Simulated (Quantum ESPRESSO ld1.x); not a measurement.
ld1.x (Quantum ESPRESSO 7.5) input

```
 &input
    zed=95.0,
    iswitch=1,
    rel=2,
    dft='PZ',
    config='[Rn] 5f5.5 6d1 7s1.5',
    rel_dist='energy',
    verbosity='high',
    lsmall=.true.,
    prefix='ld1',
    max_out_wfc=37,
    file_charge='ld1.rho',
 /
```

Command: `OMP_NUM_THREADS=1 ld1.x < ld1.in > ld1.out`

Output (excerpt):

```
     Program LD1 v.7.5 starts

     --------------------------- All-electron run ----------------------------

     dirac relativistic calculation

     atomic number is 95.00
     dft =PZ   lsd =0 sic =0 latt =0  beta=0.20 tr2=1.0E-14
     Exchange-correlation= PZ
                           (   1   1   0   0   0   0   0)
     mesh =2145 r(mesh) =  99.29777 a.u. xmin = -8.00 dx = 0.00800
     1 Ry =  13.60569312 eV, c = 137.03599908

     n l j   nl                  e(Ry)          e(Ha)          e(eV)
     Spin orbit split results
     1 0 0.5 1S 1( 2.00)   -9206.280002772   -4603.140001386-125257.8205221
     2 0 0.5 2S 1( 2.00)   -1741.292855429    -870.646427714 -23691.4962282
     2 1 0.5 2P 1( 2.00)   -1680.653662384    -840.326831192 -22866.4579764
     2 1 1.5 2P 1( 4.00)   -1350.329165931    -675.164582966 -18372.1642467
     3 0 0.5 3S 1( 2.00)    -444.697393133    -222.348696567  -6050.4162636
     3 1 0.5 3P 1( 2.00)    -417.177948347    -208.588974173  -5675.9951429
     3 1 1.5 3P 1( 4.00)    -340.424999899    -170.212499950  -4631.7180800
     4 0 0.5 4S 1( 2.00)    -116.016097974     -58.008048987  -1578.4794264
     4 1 0.5 4P 1( 2.00)    -103.522698609     -51.761349304  -1408.4980685
     4 1 1.5 4P 1( 4.00)     -83.165732050     -41.582866025  -1131.5274286
     3 2 1.5 3D 1( 4.00)    -297.461591952    -148.730795976  -4047.1711360
     3 2 2.5 3D 1( 6.00)    -282.180400236    -141.090200118  -3839.2599309
     5 0 0.5 5S 1( 2.00)     -26.833529177     -13.416764589   -365.0887634
     5 1 0.5 5P 1( 2.00)     -21.857027306     -10.928513653   -297.3800061
     5 1 1.5 5P 1( 4.00)     -16.811374342      -8.405687171   -228.7304003
     4 2 1.5 4D 1( 4.00)     -63.462943604     -31.731471802   -863.4573354
     4 2 2.5 4D 1( 6.00)     -59.762482266     -29.881241133   -813.1099940
     6 0 0.5 6S 1( 2.00)      -4.577312978      -2.288656489    -62.2775157
     5 2 1.5 5D 1( 4.00)      -9.552562077      -4.776281038   -129.9692282
     5 2 2.5 5D 1( 6.00)      -8.799587570      -4.399793785   -119.7244881
     4 3 2.5 4F 1( 6.00)     -33.803844480     -16.901922240   -459.9247344
     4 3 3.5 4F 1( 8.00)     -32.812612381     -16.406306190   -446.4383346
     6 1 0.5 6P 1( 2.00)      -3.098925755      -1.549462878    -42.1630328
     6 1 1.5 6P 1( 4.00)      -2.257316035      -1.128658018    -30.7123493
     5 3 2.5 5F 1( 5.50)      -1.110387965      -0.555193982    -15.1075979
     5 3 3.5 5F 1( 0.00)      -1.015844719      -0.507922359    -13.8212715
     6 2 1.5 6D 1( 1.00)      -0.692832987      -0.346416493     -9.4264730
     6 2 2.5 6D 1( 0.00)      -0.637838173      -0.318919087     -8.6782305
     7 0 0.5 7S 1( 1.50)      -0.776104498      -0.388052249    -10.5594396
     Averaged results
     1 0     1S 1( 2.00)   -9206.280002772   -4603.140001386-125257.8205221
     2 0     2S 1( 2.00)   -1741.292855429    -870.646427714 -23691.4962282
     2 1     2P 1( 6.00)   -1460.437331416    -730.218665708 -19870.2621566
     3 0     3S 1( 2.00)    -444.697393133    -222.348696567  -6050.4162636
     3 1     3P 1( 6.00)    -366.009316048    -183.004658024  -4979.8104343
     4 0     4S 1( 2.00)    -116.016097974     -58.008048987  -1578.4794264
     4 1     4P 1( 6.00)     -89.951387570     -44.975693785  -1223.8509753
     3 2     3D 1(10.00)    -288.292876922    -144.146438461  -3922.4244129
     5 0     5S 1( 2.00)     -26.833529177     -13.416764589   -365.0887634
     5 1     5P 1( 6.00)     -18.493258663      -9.246629332   -251.6136022
     4 2     4D 1(10.00)     -61.242666801     -30.621333401   -833.2489305
     6 0     6S 1( 2.00)      -4.577312978      -2.288656489    -62.2775157
     5 2     5D 1(10.00)      -9.100777373      -4.550388686   -123.8223841
     4 3     4F 1(14.00)     -33.237426138     -16.618713069   -452.2182202
     6 1     6P 1( 6.00)      -2.537852609      -1.268926304    -34.5292438
     5 3     5F 1( 5.50)      -1.056363253      -0.528181626    -14.3725542
     6 2     6D 1( 1.00)      -0.659836099      -0.329918049     -8.9775275
     7 0     7S 1( 1.50)      -0.776104498      -0.388052249    -10.5594396

     final scf error:  5.4E-15 reached in  44 iterations

     Etot =  -61011.126847 Ry,  -30505.563423 Ha, -830098.668966 eV

     Ekin =   76294.534167 Ry,   38147.267083 Ha, 1038040.018832 eV
     Encl = -158891.109999 Ry,  -79445.554999 Ha,-2161823.682613 eV
     Eh   =   22571.036441 Ry,   11285.518220 Ha,  307094.595279 eV
     Exc  =    -985.587455 Ry,    -492.793728 Ha,  -13409.600464 eV

     normalization and overlap integrals

     s(1S/1S) =  1.000000  <r> =   0.0130  <r2> =    0.0002  r(max) =   0.0076
     LC norm =  0.86234000 + SC norm =  0.13766000 =  1.00000000
     s(2S/2S) =  1.000000  <r> =   0.0537  <r2> =    0.0035  r(max) =   0.0459
     LC norm =  0.96736045 + SC norm =  0.03263955 =  1.00000000
     s(2P/2P) =  1.000000  <r> =   0.0433  <r2> =    0.0024  r(max) =   0.0333
     LC norm =  0.96723565 + SC norm =  0.03276435 =  1.00000000
     s(2P/2P) =  1.000000  <r> =   0.0540  <r2> =    0.0036  r(max) =   0.0420
     LC norm =  0.97268923 + SC norm =  0.02731077 =  1.00000000
     s(3S/3S) =  1.000000  <r> =   0.1402  <r2> =    0.0227  r(max) =   0.1308
     LC norm =  0.98875082 + SC norm =  0.01124918 =  1.00000000
     s(3P/3P) =  1.000000  <r> =   0.1314  <r2> =    0.0203  r(max) =   0.1208
     LC norm =  0.98879517 + SC norm =  0.01120483 =  1.00000000
     s(3P/3P) =  1.000000  <r> =   0.1506  <r2> =    0.0264  r(max) =   0.1395
     LC norm =  0.99040669 + SC norm =  0.00959331 =  1.00000000
     s(4S/4S) =  1.000000  <r> =   0.3038  <r2> =    0.1044  r(max) =   0.2912
     LC norm =  0.99586298 + SC norm =  0.00413702 =  1.00000000
     s(4P/4P) =  1.000000  <r> =   0.3016  <r2> =    0.1037  r(max) =   0.2865
     LC norm =  0.99596584 + SC norm =  0.00403416 =  1.00000000
     s(4P/4P) =  1.000000  <r> =   0.3391  <r2> =    0.1306  r(max) =   0.3205
     LC norm =  0.99659207 + SC norm =  0.00340793 =  1.00000000
     s(3D/3D) =  1.000000  <r> =   0.1296  <r2> =    0.0197  r(max) =   0.1071
     LC norm =  0.99050689 + SC norm =  0.00949311 =  1.00000000
     s(3D/3D) =  1.000000  <r> =   0.1351  <r2> =    0.0213  r(max) =   0.1115
     LC norm =  0.99090037 + SC norm =  0.00909963 =  1.00000000
     s(5S/5S) =  1.000000  <r> =   0.6259  <r2> =    0.4382  r(max) =   0.5982
     LC norm =  0.99861924 + SC norm =  0.00138076 =  1.00000000
     s(5P/5P) =  1.000000  <r> =   0.6485  <r2> =    0.4725  r(max) =   0.6127
     LC norm =  0.99871858 + SC norm =  0.00128142 =  1.00000000
     s(5P/5P) =  1.000000  <r> =   0.7284  <r2> =    0.5957  r(max) =   0.6853
     LC norm =  0.99894194 + SC norm =  0.00105806 =  1.00000000
     s(4D/4D) =  1.000000  <r> =   0.3343  <r2> =    0.1288  r(max) =   0.3079
     LC norm =  0.99680064 + SC norm =  0.00319936 =  1.00000000
     s(4D/4D) =  1.000000  <r> =   0.3454  <r2> =    0.1372  r(max) =   0.3179
     LC norm =  0.99694868 + SC norm =  0.00305132 =  1.00000000
     s(6S/6S) =  1.000000  <r> =   1.3688  <r2> =    2.0928  r(max) =   1.2588
     LC norm =  0.99965730 + SC norm =  0.00034270 =  1.00000000
     s(5D/5D) =  1.000000  <r> =   0.8068  <r2> =    0.7392  r(max) =   0.7365
     LC norm =  0.99914335 + SC norm =  0.00085665 =  1.00000000
     s(5D/5D) =  1.000000  <r> =   0.8346  <r2> =    0.7910  r(max) =   0.7604
     LC norm =  0.99919249 + SC norm =  0.00080751 =  1.00000000
     s(4F/4F) =  1.000000  <r> =   0.3314  <r2> =    0.1282  r(max) =   0.2688
     LC norm =  0.99728822 + SC norm =  0.00271178 =  1.00000000
     s(4F/4F) =  1.000000  <r> =   0.3367  <r2> =    0.1323  r(max) =   0.2731
     LC norm =  0.99734869 + SC norm =  0.00265131 =  1.00000000
     s(6P/6P) =  1.000000  <r> =   1.5225  <r2> =    2.6054  r(max) =   1.3636
     LC norm =  0.99972420 + SC norm =  0.00027580 =  1.00000000
     s(6P/6P) =  1.000000  <r> =   1.7657  <r2> =    3.5098  r(max) =   1.5622
     LC norm =  0.99979474 + SC norm =  0.00020526 =  1.00000000
     s(5F/5F) =  1.000000  <r> =   1.2368  <r2> =    1.8684  r(max) =   0.9362
     LC norm =  0.99960038 + SC norm =  0.00039962 =  1.00000000
     s(5F/5F) =  1.000000  <r> =   1.2732  <r2> =    1.9888  r(max) =   0.9590
     LC norm =  0.99961908 + SC norm =  0.00038092 =  1.00000000
     s(6D/6D) =  1.000000  <r> =   2.6570  <r2> =    8.2054  r(max) =   2.1173
     LC norm =  0.99991308 + SC norm =  0.00008692 =  1.00000000
     s(6D/6D) =  1.000000  <r> =   2.7996  <r2> =    9.1107  r(max) =   2.2214
     LC norm =  0.99992246 + SC norm =  0.00007754 =  1.00000000
     s(7S/7S) =  1.000000  <r> =   3.4899  <r2> =   13.6141  r(max) =   3.0837
     LC norm =  0.99994835 + SC norm =  0.00005165 =  1.00000000

     LC charge = 93.18796837 + SC charge =  0.81203163 = 94.00000000

     ------------------------ End of All-electron run ------------------------
```

Run on one thread of a shared host, so times are rough (Intel(R) Xeon(R) Processor @ 2.60GHz): 1.1 s of CPU time, 1.1 s wall, 44 iterations on 2145 mesh points.
